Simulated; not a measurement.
Reaction (formal exchange of groups at the Al–Br bond): `[Br][AlH][Br]` + `CCC(C)N` → `[NH2][AlH][Br]` + `CCC(C)Br`

Program: an electronic-structure code. Geometries: PBE0-D4/def2-TZVP. ΔE: electronic, gas phase. CCSD(T)/CBS is the MP2 limit (def2-TZVPP, def2-QZVPP) plus CCSD(T) − MP2 in def2-TZVPP, frozen cores. Functionals use def2-TZVPP. B3LYP here is the variant with VWN-RPA as its local correlation; programs differ in this. For Br outer-core shells are correlated without core-valence functions, which leaves a few kJ/mol of doubt a bond. Scalar relativity is left out up to krypton. One conformer a species, not always the lowest.

Is it downhill or uphill in electronic energy at CCSD(T)/CBS, and by how much? (Estimate.)

The calculation gave: Uphill: ΔE = +8.1 kcal/mol.

What do these levels give: LDA (SPW92), revPBE-D4, r2SCAN0-D4, BLYP, B3LYP, CAM-B3LYP, LC-ωPBE, RPA@PBE/def2-TZVPP, MP2/def2-SVP, MP2/def2-TZVPP, HF/def2-QZVPP, SCS-MP2/def2-QZVPP? (Estimate.)

The program gave: LDA (SPW92) 8.6, revPBE-D4 8.6, r2SCAN0-D4 9.4, BLYP 6.7, B3LYP 8.0, CAM-B3LYP 8.3, LC-ωPBE 9.7, RPA@PBE/def2-TZVPP 7.5, MP2/def2-SVP 12.2, MP2/def2-TZVPP 7.0, HF/def2-QZVPP 11.2, SCS-MP2/def2-QZVPP 7.2 kcal/mol.

What do rigid-rotor, harmonic-oscillator terms from PBE0-D4/def2-TZVP frequencies (298.15 K, 1 bar) make of the CCSD(T)/CBS value? (An estimate is asked.)

The program gave: ΔZPE = -1.3 kcal/mol, ΔH = +7.0 kcal/mol, ΔS = 7 J/(mol·K), ΔG = +6.5 kcal/mol.

Largest T1 diagnostic among the species: 0.009.

From PBE to PBE0 (25 % exact exchange), in def2-TZVPP and without D4, ΔE moves by +1.3 kcal/mol. In def2-TZVPP, CCSD(T) changes the Hartree–Fock value by −3.4 kcal/mol (the triples alone add −0.5 kcal/mol) and MP2 changes it by −4.3 kcal/mol. At CCSD(T), def2-SVP lies +5.0 kcal/mol from the extrapolated value and def2-TZVPP −0.2 kcal/mol.

Wall-clock times of runs on species here (4 to 16 atoms): revPBE-D4/def2-TZVPP single point (4 runs), 1.2 to 4.1 s each on 2 to 4 threads, plus one NVIDIA H100 GPU for one of the runs; PBE0-D4/def2-TZVP vibrational analysis (4 runs), 33 s to 4 min each on 2 to 4 threads, plus one NVIDIA H100 GPU for one of the runs. They ran on AMD EPYC 7R13 or Intel Xeon Platinum 8375C (where recorded). Some hosts and some GPUs were shared with other jobs. The program was a development build.
